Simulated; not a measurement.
A search over several starts for the lowest SCF solution of (KMe)2 ring (C₂H₆K₂) at the given spin, in a small basis.

```yaml
crystal:
  periodic: [false, false, false]
  atoms:
    - {symbol: K, position_ang: [-0.226197, 0.302764, 1.677704]}
    - {symbol: C, position_ang: [2.219814, 0.224556, 0.300073]}
    - {symbol: K, position_ang: [0.226779, -0.311113, -1.675688]}
    - {symbol: C, position_ang: [-2.219790, -0.225569, -0.299946]}
    - {symbol: H, position_ang: [2.534751, -0.487742, 1.102587]}
    - {symbol: H, position_ang: [2.403064, 1.231368, 0.750735]}
    - {symbol: H, position_ang: [3.050982, 0.137269, -0.435798]}
    - {symbol: H, position_ang: [-2.405774, -1.223119, -0.769850]}
    - {symbol: H, position_ang: [-2.533598, 0.502808, -1.088128]}
    - {symbol: H, position_ang: [-3.050029, -0.151213, 0.438311]}
basis:
  gaussian: {orbitals: def2-SVP, initial_orbitals: start.molden}
hamiltonian: {xc: pbe0, dispersion: d4}
output: {orbitals: {seedname: orbitals}}
```

The file start.molden holds the orbitals of an earlier run on this structure, at another level or in another basis.

```sh
$ dft run in.yaml --threads 2 --pin off --events-out ev --progress --plain --max-ram 4352MiB
```

It prints (some lines left out):

```
Functional definition: PBE0
1065 factors; integrals over basis functions are off by at most 1.0e-3 eV
mean field evaluation 1: about -34802.1184 eV, gradient 2.9e0 eV
mean field evaluation 2: about -34802.1512 eV, gradient 3.3e-2 eV
mean field evaluation 4: about -34802.3155 eV, gradient 1.9e-3 eV
mean field evaluation 8: about -34787.8304 eV, gradient 7.3e1 eV
mean field evaluation 16: about -34802.3155 eV, gradient 4.5e-2 eV
mean field -34802.31553302 eV, -1278.9615059817 hartree, gradient 4.4e-5 eV, S^2 0.000000; 1 other end points of the search recorded, 0 dependent functions left out
reference -34802.31570716 eV, -1278.9615123813 hartree; 28, 28 occupied and 78, 78 virtual orbitals, 1065 factors
Total energy: -34802.44988938 eV, -1278.9664434869 hartree
```

Hardware: 2 threads of Arm Neoverse V1 on a shared host. Wall time 3.5 s.
